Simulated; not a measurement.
All-electron atom: the seaborgium ion Sg+ in [Rn] 5f14 6d3 7s2 (the NIST ground configuration). Method: Dirac Kohn-Sham, exchange-only LDA, spin-unpolarised, spherical densities, finite nucleus; open shells fill j = l - 1/2 first; Fermi nuclear charge, rms radius 5.97 fm (estimated from 0.836 A^(1/3) + 0.57 fm); computed with a radial shooting solver on a logarithmic mesh with Libxc functionals.

Radial electron density D(r) = 4 pi r^2 rho(r):

```
   r/bohr * D(r) (the largest magnitude, 213, reaches the edge; | marks zero)
0.0004731 |     *
0.0006463 |       *
0.0008829 |           *
 0.001206 |               *
 0.001661 |                     *
 0.002269 |                            *
   0.0031 |                                    *
 0.004235 |                                          *
 0.005786 |                                              *
 0.007905 |                                             *
   0.0108 |                                         *
  0.01487 |                                       *
  0.02032 |                                           *
  0.02776 |                                                   *
  0.03792 |                                                     *
   0.0518 |                                              *
  0.07077 |                                               *
  0.09669 |                                                      *
   0.1332 |                                           *
   0.1819 |                                     *
   0.2485 |                                        *
   0.3395 |                        *
   0.4638 |               *
   0.6336 |              *
   0.8657 |        *
    1.192 |    *
    1.629 | *
    2.225 |*
     3.04 *
    4.153 *
    5.673 *
     7.75 *
```

D(r) has 5 maxima, at r = 0.00652, 0.0339, 0.0967, 0.231, 0.527 bohr, and minima at 0.0146, 0.0594, 0.168, 0.468 bohr, inside which lie 2.18, 10.65, 30.36, 63.85 electrons.

Run time: the run behind this needed 0.18 s on one thread (processor not recorded).
